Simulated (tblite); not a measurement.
Question: What does the GFN2-xTB structure of `C(O[C@H]1C(=O)[C]=CC1)(F)F` [radical] look like in three dimensions? (Doublet state.)

Answer: 
```xyz
15
C6H5F2O2 angstrom
O     -0.2466    2.2347    0.5486
C     -0.7719    1.1646    0.4335
C     -2.1368    0.7288    0.4162
C     -2.3028   -0.5465    0.0994
C     -0.9917   -1.2366   -0.1604
C      0.0429   -0.1824    0.2568
O      1.0436   -0.0750   -0.7291
C      2.1462    0.6456   -0.3911
F      2.9472    0.6795   -1.4590
F      2.8450    0.0202    0.5953
H     -3.2386   -1.0693    0.0178
H     -0.8944   -2.1722    0.3904
H     -0.8744   -1.4512   -1.2243
H      0.4833   -0.4091    1.2372
H      1.9447    1.6769   -0.0533
```

Orientation and origin are arbitrary. Atoms count from 1 in this order. C4 (carbon bonded to 2 C and H) is planar (angles 126.5°, 121.5° and 112.0°, sum 360.0°, 0.00 Å off the plane of its three neighbours). C2 (carbon bonded to 2 C and O) is planar (angles 133.7°, 123.0° and 103.3°, sum 360.0°, 0.00 Å off the plane of its three neighbours). The C–C distances run from 1.324 Å (C3=C4, drawn double) to 1.584 Å (C2–C6, drawn single), a spread of 0.260 Å. The C–O distances run from 1.198 Å (O1=C2, drawn double) to 1.409 Å (C6–O7, drawn single), a spread of 0.211 Å.

Bonds between heavy atoms (Å): O1=C2 1.198, C2–C3 1.433, C3=C4 1.324, C4–C5 1.504, C5–C6 1.535, C6–O7 1.409, O7–C8 1.360, C8–F9 1.335, C8–F10 1.361, C2–C6 1.584.

Structure optimised with GFN2-xTB, isolated species. This method treats the open shell by occupation alone, without spin polarisation.

Point group: C1 (no symmetry element, even within 0.4 Å). Its GFN2-xTB frequencies are all real (lowest 46 cm⁻¹). Torsions: C5–C6–O7–C8 -169°, C6–O7–C8–F9 -178°, O1–C2–C3–C4 172°, C3–C4–C5–C6 8°, C4–C5–C6–O7 -133°, O1–C2–C6–C5 -168°.

One conformer stands for the species.

These are computed values.

Wall times with 15 atoms in the input: GFN2-xTB harmonic vibrations run, 0.5 s; GFN2-xTB geometry optimisation, 0.91 s. They ran on one thread of Arm Neoverse V1. Each time covers all that its run computed. The hosts were shared with other jobs, which can slow a run.
